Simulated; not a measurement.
Ideal-gas functions of CH₂AsNO, SMILES `C1=N[AsH]O1` at 400 K and 1 bar, from a frequency run at PBE0-D4/def2-TZVP.

Molar mass 118.95 g/mol, point group C1 (symmetry number 1), electronic degeneracy 1, moments of inertia 39.426, 94.149, 128.981 u Å². Harmonic wavenumbers (cm⁻¹, unscaled): 398, 509, 547, 677, 821, 911, 997, 1164, 1299, 1608, 2170, 3141.

Use S(trans) = R[1.5 ln M + 2.5 ln T − 1.1517]; rotational temperatures θ = 24.2544 K / I; S(rot) = R[ln(√π/σ · √(T³/θAθBθC)) + 1.5]; for each mode x = 1.438777 ν̃/T, S = R[x/(eˣ − 1) − ln(1 − e⁻ˣ)] and H = RT x/(eˣ − 1); 1 cm⁻¹ = 0.0119627 kJ/mol; R = 8.31446 J/(mol·K).

Problem. By hand: the entropy, in J/(mol·K).

Solution. Translation 174.6. Rotation: θ = 0.6152, 0.2576, 0.188 K, giving 106.6. Vibration, mode by mode: 6.01, 4.36, 3.91, 2.71, 1.80, 1.39, 1.08, 0.66, 0.44, 0.17, 0.03, 0.00, in all 22.6. Electronic 0.0. Sum 303.8 J/(mol·K).

Problem. By hand: H − E and G − E in kJ/mol, counted from the electronic energy.

Solution. Zero-point energy ½ × 14242 × 0.0119627 = 85.2; thermal vibration 6.2; translation, rotation and pV give 4 RT = 13.3. H − E = 104.7 kJ/mol, and G − E = 104.7 − 400 × 303.8/1000 = -16.8 kJ/mol.

Vibration gives 7 % of the entropy. The sum counts one conformer and one mirror image; others add a mixing term.

Wall-clock times of runs on this molecule (6 atoms): PBE0-D4/def2-TZVP relaxation, 25 s; PBE0-D4/def2-TZVP vibrational analysis, 69 s. They ran on 2 threads of Arm Neoverse V2. The hosts were shared, so the times are rough. The program was a development build.
